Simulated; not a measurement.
Values are calculated unless marked as measured or tabulated.
Ga XV, configuration [Ne] 3s2 3p5 (the NIST ground configuration).

Code: a radial shooting solver on a logarithmic mesh with Libxc functionals. Model: scalar-relativistic Kohn-Sham, PBE, spin-polarised, spherical densities, finite nucleus; open shells are filled with parallel spins first; Fermi nuclear charge, rms radius 3.9973 fm.

Energy parts (Ry):
| part | energy |
|---|---|
| total | -3702.66065 |
| kinetic | 3770.22957 |
| electron-nucleus | -8308.04490 |
| Hartree | 956.22710 |
| exchange-correlation | -121.07242 |

Orbitals (lengths in bohr, moments of r in powers of bohr; <r^-3> diverges for s and p1/2; r(max) is where P^2 peaks):
orbital,occ.,eigenvalue (Ry),r(max),<r^-3>,<r^4>,<1/r>
1s up,1,-786.4613,0.03179,-,0.00002603,31.29
1s down,1,-786.3941,0.03179,-,0.00002602,31.30
2s up,1,-127.4546,0.1821,-,0.005246,6.883
2s down,1,-127.4056,0.1821,-,0.005235,6.883
2p up,3,-115.5551,0.1463,897.1,0.003840,6.741
2p down,3,-115.4813,0.1463,896.7,0.003835,6.740
3s up,1,-40.11673,0.5268,-,0.2057,2.526
3s down,1,-39.89098,0.5270,-,0.2071,2.522
3p up,3,-36.37273,0.5165,173.2,0.2123,2.432
3p down,2,-36.14856,0.5167,172.8,0.2140,2.429

The highest occupied level is 3p down at -491.83 eV. The electron density at the nucleus is 2.868e+04 e/bohr^3 (large components only).

Cost: the run behind this took 0.08 s of wall time on one thread (processor not recorded).
